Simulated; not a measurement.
`B[Si](F)(F)[SiH3]` + `OC(F)Cl` → `BOC(F)Cl` + `F[SiH](F)[SiH3]` at 600 K and 1 bar (cleavage of the B–Si bond).

Calculated with an electronic-structure code (gas phase, PBE0-D4/def2-TZVP geometries, no zero-point term in ΔE). CBS: MP2 limit from def2 TZ/QZ plus the TZ coupled-cluster correction, frozen cores. One conformer a species, not always the lowest.

| species | CCSD(T)/CBS energy (Eh) | H − E (kJ/mol) | S (J/(mol·K)) |
| --- | --- | --- | --- |
| `B[Si](F)(F)[SiH3]` | -805.62947 | 204.5 | 482.1 |
| `OC(F)Cl` | -673.99326 | 131.3 | 340.0 |
| `BOC(F)Cl` | -699.41246 | 173.1 | 388.8 |
| `F[SiH](F)[SiH3]` | -780.26920 | 158.1 | 412.5 |

H − E and S are ideal-gas, rigid-rotor, harmonic terms from PBE0-D4/def2-TZVP, for one conformer and one mirror image of each species. 1 Eh = 2625.50 kJ/mol, R = 8.31446 J/(mol·K).

Question: By hand: ΔE, ΔH, ΔS and ΔG.

Answer: ΔE = (-699.41246) + (-780.26920) − (-805.62947) − (-673.99326) = -0.05893 Eh = -154.7 kJ/mol. Δ(H − E) = 173.1 + 158.1 − 204.5 − 131.3 = -4.6, so ΔH = -159.3 kJ/mol. ΔS = 388.8 + 412.5 − 482.1 − 340.0 = -20.8 J/(mol·K). ΔG = -159.3 − 600 × (-20.8)/1000 = -146.8 kJ/mol.

Question: By hand: the equilibrium constant, and the temperature at which ΔG would vanish if ΔH and ΔS stayed fixed.

Answer: log₁₀ K = −ΔG/(RT ln 10) = 12.8. ΔG = 0 at ΔH/ΔS = 7659 K, far beyond where these terms or the molecules hold.

ΔH outweighs TΔS. A doubt of 5 kJ/mol in ΔE shifts log₁₀ K by 0.4 here. Other conformers and mirror images would add mixing entropy, several J/(mol·K) or more a flexible species. These are equilibria of isolated gas molecules and say nothing of rates. Largest T1 diagnostic: 0.013 (customary marks: 0.02 for closed shells, 0.045 for open ones).

Wall times of runs on species here (6 to 10 atoms): PBE0-D4/def2-TZVP relaxation (4 runs), 13 to 54 s each; PBE0-D4/def2-TZVP vibrational analysis (4 runs), 47 s to 2.7 min each. They ran on 2 to 4 threads of Arm Neoverse V1 or Arm Neoverse V2 (where recorded). Some hosts were shared, so the times are rough. The program was a development build.
